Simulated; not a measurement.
Values are calculated unless marked as measured or tabulated.
Q: These are the eigenvalues of the occupied orbitals of an atom or ion with whole-number occupations (Ry). Level of theory: non-relativistic Kohn-Sham, SCAN, spin-polarised, spherical densities, point nucleus; meta-GGA in the generalised Kohn-Sham scheme (a radial shooting solver on a logarithmic mesh with Libxc functionals).

| orbital | eigenvalue |
|---|---|
| 1s up | -9917.823 |
| 1s down | -9917.822 |
| 2s up | -1772.819 |
| 2s down | -1772.817 |
| 2p up | -1723.065 |
| 2p down | -1723.061 |
| 3s down | -469.6661 |
| 3s up | -469.6657 |
| 3p down | -444.3563 |
| 3p up | -444.3558 |
| 3d up | -397.1279 |
| 3d down | -397.1269 |
| 4s up | -128.8773 |
| 4s down | -128.8743 |
| 4p up | -116.5347 |
| 4p down | -116.5307 |
| 4d up | -93.47172 |
| 4d down | -93.46590 |
| 4f up | -61.30096 |
| 4f down | -61.29507 |
| 5s up | -30.24276 |
| 5s down | -30.23123 |
| 5p up | -24.99873 |
| 5p down | -24.98681 |
| 5d up | -15.60127 |
| 5d down | -15.58632 |
| 6s up | -4.98005 |
| 6s down | -4.83905 |
| 5f up | -4.05868 |
| 5f down | -4.02791 |
| 6p up | -3.43661 |
| 6p down | -3.28733 |
| 6d up | -1.17877 |
| 7s up | -0.86138 |
| 7s down | -0.78299 |

Which element is it, and in what charge state? The configuration may be excited. Open shells, if any, are filled with parallel spins first.

A: Z = 106, seaborgium, charge +1: Sg+ in [Rn] 5f14 6d3 7s2. The list shows which subshells hold electrons but not how many an open one holds; the 1s level, -4958.9 hartree, gives Z - s = 99.6 by -(Z - s)^2/2, which with screening narrows Z to a few neighbours, and the depths of the outer levels then fix element, charge and occupations together.

Timing: the calculation behind this took 2 s on one thread (processor not recorded).
